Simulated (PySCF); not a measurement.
Si(Me)3(OH) (C3H10OSi), SMILES C[Si](O)(C)C. Atoms are numbered in the order given.

```xyz
15

C      0.9186    -0.5362    -1.5344
Si    -0.0053     0.0326     0.0000
C     -1.7571    -0.6141     0.0000
C      0.9186    -0.5362     1.5344
O     -0.1695     1.7064     0.0000
H      0.9944    -1.6361    -1.5696
H      1.9470    -0.1380    -1.5664
H      0.4046    -0.2063    -2.4521
H     -2.3051    -0.2632     0.8893
H     -1.7819    -1.7161     0.0000
H     -2.3051    -0.2632    -0.8893
H      0.9944    -1.6361     1.5696
H      1.9470    -0.1380     1.5664
H      0.4046    -0.2063     2.4521
H      0.6499     2.2137     0.0000
```

Geometry: r2SCAN-D4/def2-SVP. The isomer is the one that the SMILES or the coordinates give; other isomers of the formula were not compared. The values are those of a single conformer.

These are ωB97X/def2-TZVP (PySCF) values and carry that method's errors.

ESP charges are fitted to the potential on shells at 1.4 to 2.0 van der Waals radii. Atomic charges (e):

```csv
atom,IAO,meta-Löwdin,Löwdin,ESP fit,Mulliken
C1,-0.75,-0.62,-0.44,-0.90,-0.49
Si2,1.35,1.18,0.10,1.25,0.56
C3,-0.75,-0.61,-0.42,-0.79,-0.48
C4,-0.75,-0.62,-0.44,-0.90,-0.49
O5,-0.81,-0.77,-0.13,-0.80,-0.55
H6,0.15,0.12,0.13,0.20,0.12
H7,0.14,0.12,0.12,0.19,0.12
H8,0.15,0.12,0.13,0.20,0.13
H9,0.15,0.13,0.13,0.19,0.13
H10,0.15,0.12,0.13,0.16,0.12
H11,0.15,0.13,0.13,0.19,0.13
H12,0.15,0.12,0.13,0.20,0.12
H13,0.14,0.12,0.12,0.19,0.12
H14,0.15,0.12,0.13,0.20,0.13
H15,0.36,0.34,0.17,0.42,0.32
```

Computed Mayer and Wiberg (Löwdin basis) orders of the bonds:
| bond | Mayer | Wiberg |
|---|---|---|
| C1–Si2 | 0.95 | 1.15 |
| Si2–C3 | 0.99 | 1.16 |
| Si2–C4 | 0.95 | 1.15 |
| Si2–O5 | 1.17 | 1.58 |
| C1–H6 | 0.95 | 0.90 |
| C1–H7 | 0.96 | 0.91 |
| C1–H8 | 0.96 | 0.90 |
| C3–H9 | 0.96 | 0.90 |
| C3–H10 | 0.95 | 0.90 |
| C3–H11 | 0.96 | 0.90 |
| C4–H12 | 0.95 | 0.90 |
| C4–H13 | 0.96 | 0.91 |
| C4–H14 | 0.96 | 0.90 |
| O5–H15 | 0.89 | 1.03 |
